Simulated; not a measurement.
Reaction (ligand exchange at the Si–C bond): `N[SiH2]CS[SiH3]` + `O=CO` → `N[SiH2]OC=O` + `CS[SiH3]`

Program: an electronic-structure code. Geometries: PBE0-D4/def2-TZVP. ΔE: electronic, gas phase. CBS: MP2 limit from def2 TZ/QZ plus the TZ coupled-cluster correction, frozen cores. This one scheme is used for every species. DFT in def2-TZVPP. B3LYP here is the variant with VWN-RPA as its local correlation; programs differ in this. One conformer a species, not always the lowest.

```
        level  ΔE (eV)
    r2SCAN-D4    -1.01
     B3LYP-D4    -1.02
       r2SCAN    -1.02
MP2/CBS(def2)    -1.02
```

(1) What does CCSD(T)/CBS give? (Estimate.)

Largest T1 diagnostic among the species: 0.016.

## Answers

(1) The program gave: -1.02 eV. The listed levels differ from it by 0.01, 0.00, 0.00, 0.00 eV.

The D4 term adds +0.07 eV with B3LYP and +0.04 eV with PBE0; it sums over pairs of atoms, weighted by their polarisabilities, and B3LYP, whose exchange is more repulsive, gets the larger term. In def2-TZVPP, CCSD(T) changes the Hartree–Fock value by +0.20 eV (the triples alone add +0.03 eV) and MP2 changes it by +0.21 eV.

CCSD(T)/CBS has its own doubt, a few kJ/mol and more with outer-core shells, so smaller differences from it don't rank the levels.

Wall-clock times of runs on species here (5 to 14 atoms): PBE0-D4/def2-TZVPP single point (4 runs), 1.2 to 1.6 s each on 2 to 4 threads, plus one NVIDIA H100 GPU for one of the runs; PBE0-D4/def2-TZVP vibrational analysis (2 runs), 39 to 51 s each on 2 to 4 threads. They ran on various AMD EPYC, Arm Neoverse and Intel Xeon processors. The hosts and some GPUs were shared, and the program was a development build.
